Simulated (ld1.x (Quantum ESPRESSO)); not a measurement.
**Building the PAW potential for radium (PBEsol, fully relativistic).**

- Element: Ra (Z = 88)
- Generator: ld1.x (Quantum ESPRESSO) 7.5
- Type: PAW
- Functional: PBEsol
- Relativity: fully relativistic
- Frozen core: [Xe] 4f14 5d10
- Valence charge: 10
- Reference configuration: 6s2 6p6 6d0 7s2 7p0
- Partial waves: 6s (bound): rcut 2.10, rcutus 2.65 bohr; 7s (bound): rcut 2.10, rcutus 2.65 bohr; 6p (bound): rcut 2.75, rcutus 3.65 bohr; 7p (bound, empty): rcut 2.75, rcutus 3.65 bohr; 6d (bound, empty): rcut 3.50, rcutus 3.70 bohr; 6d channel at 4.7 Ry: rcut 3.50, rcutus 3.70 bohr
- Local potential: all-electron potential smoothed inside 2.50 bohr (lloc = -2)
- Core correction: Bessel-smoothed model core, default radius (core density twice the valence density)
- Augmentation charge: BESSEL, radius 2.10 bohr

Open shells are filled in proportion to 2j + 1 (rel_dist='average').

Calculated quality:

```
Largest excitation error : +133 meV (all-electron minus pseudo) for 6s2 6p6 6d0 7s0 7p1, out of 7 test configurations
```

The ghost test of this file was not conclusive.

Generation and tests took about 4.8 s on one core of a shared server CPU.
